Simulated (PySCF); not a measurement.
Se(Et)(GeH3) (C2H8GeSe), SMILES CC[Se][GeH3].

Coordinates come from a PBE0-D3(BJ)/def2-SVP optimisation. The structure was generated by enumeration, and PubChem lists no compound with its InChIKey, so it may never have been made. Other conformers were not sampled.

Vertical ionisation energy (IE) and electron affinity (EA) in eV. Rows of orbital energies are one-electron estimates. Where ΔSCF, EOM or ADC give a negative EA the extra electron is unbound and the value depends on the basis.

```
level                                                IE          EA
-------------------------------------------  ----------  ----------
−ε(HOMO), −ε(LUMO), B3LYP/def2-TZVP (PySCF)  (withheld)  (withheld)
−ε(HOMO), −ε(LUMO), PBE/def2-TZVP (PySCF)          5.34        1.02
```

Problem. Fill in the missing entries. (Estimate from the structure and the level; the computed values follow.)

Solution. 
- −ε(HOMO), −ε(LUMO), B3LYP/def2-TZVP (PySCF), IE: 6.24
- −ε(HOMO), −ε(LUMO), B3LYP/def2-TZVP (PySCF), EA: 0.43
